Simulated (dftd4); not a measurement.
Cl₂Si, singlet, at a GFN2-xTB geometry.

The dftd4 input:
```
$ dftd4 mol.xyz --func b97d --charge 0 --json dftd4.json --noedisp --property

# file mol.xyz
3

Si     0.00085030     0.00527408     0.92381323
Cl     1.01602194     1.21319412    -0.38826774
Cl    -1.01672219    -1.21753748    -0.37251962
```

What does this run give for the dispersion energy, partial charges in atom order?


```
Quantity                                                Value
-----------------------------  ------------------------------
dispersion energy                             -11.69 kcal/mol
partial charges in atom order  Si1 0.25, Cl2 -0.13, Cl3 -0.13
```
